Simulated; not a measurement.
Results of a calculation; reference values are marked as such.
Fm, 100 electrons, occupied as [Rn] 5f12 7s2.

Code: a radial shooting solver on a logarithmic mesh with Libxc functionals. Model: scalar-relativistic Kohn-Sham, PBE, spin-polarised, spherical densities, finite nucleus; open shells are filled with parallel spins first (spin-orbit coupling, left out, can overturn this in heavy ions); Fermi nuclear charge, rms radius 5.89 fm (estimated from 0.836 A^(1/3) + 0.57 fm); hard spherical wall at 3.5 bohr.

Energy parts (eV):
total: -943996.50
kinetic: 1153593.52
electron-nucleus: -2431124.44
Hartree: 348530.61
exchange-correlation: -14996.19

Orbitals (lengths in bohr, moments of r in powers of bohr):
| orbital | occ. | eigenvalue (eV) | <r^2> |
|---|---|---|---|
| 1s up | 1 | -142546.6 | 0.0002050 |
| 1s down | 1 | -142546.6 | 0.0002050 |
| 2s up | 1 | -27535.57 | 0.003027 |
| 2s down | 1 | -27535.56 | 0.003027 |
| 2p up | 3 | -22133.56 | 0.002844 |
| 2p down | 3 | -22133.56 | 0.002844 |
| 3s up | 1 | -7123.046 | 0.01943 |
| 3s down | 1 | -7122.771 | 0.01943 |
| 3p up | 3 | -5651.491 | 0.02161 |
| 3p down | 3 | -5651.196 | 0.02161 |
| 3d up | 5 | -4534.412 | 0.01814 |
| 3d down | 5 | -4534.179 | 0.01814 |
| 4s up | 1 | -1889.524 | 0.08808 |
| 4s down | 1 | -1889.350 | 0.08808 |
| 4p up | 3 | -1410.461 | 0.1054 |
| 4p down | 3 | -1410.319 | 0.1054 |
| 4d up | 5 | -984.8585 | 0.1139 |
| 4d down | 5 | -984.6983 | 0.1139 |
| 4f up | 7 | -554.4716 | 0.1078 |
| 4f down | 7 | -554.2112 | 0.1078 |
| 5s up | 1 | -424.1986 | 0.3595 |
| 5s down | 1 | -423.3850 | 0.3591 |
| 5p up | 3 | -270.7780 | 0.4651 |
| 5p down | 3 | -269.7421 | 0.4645 |
| 5d up | 5 | -125.3445 | 0.6295 |
| 5d down | 5 | -124.1511 | 0.6289 |
| 5f up | 7 | 5.6686 | 1.466 |
| 5f down | 5 | 6.7906 | 1.491 |
| 6s up | 1 | -49.5284 | 1.780 |
| 6s down | 1 | -48.5100 | 1.791 |
| 6p up | 3 | -15.1249 | 2.782 |
| 6p down | 3 | -14.4237 | 2.807 |
| 6d up | 0 | 14.4440 | 4.274 |
| 6d down | 0 | 14.8244 | 4.299 |
| 6f up | 0 | 43.7387 | 5.240 |
| 6f down | 0 | 44.0572 | 5.232 |
| 7s up | 1 | 17.9608 | 5.258 |
| 7s down | 1 | 18.2722 | 5.264 |
| 7p up | 0 | 36.1479 | 5.330 |
| 7p down | 0 | 36.5264 | 5.322 |

The highest occupied level is 7s down at 18.272 eV. The configuration is held as typed, so some empty levels lie below it. The spin density at the nucleus is -9.04 e/bohr^3 (1s 0.01, 2s -1.41, 3s -10.22, 4s 9.65, 5s -32.71, 6s 28.72, 7s -3.08). Summed over all electrons, <r^2> = 62.21 bohr^2, which gives a Langevin (diamagnetic) susceptibility term of -49.3 x 10^-6 cm^3/mol. The density falls to 0.001 e/bohr^3 at r = 3.32 bohr. The pressure on the wall is 423 GPa. The electron density at the nucleus is 1.368e+07 e/bohr^3 (large components only). Spin moment in Bohr magnetons: 2.

Cost: the calculation behind this took 0.32 s of wall time on one thread (processor not recorded).
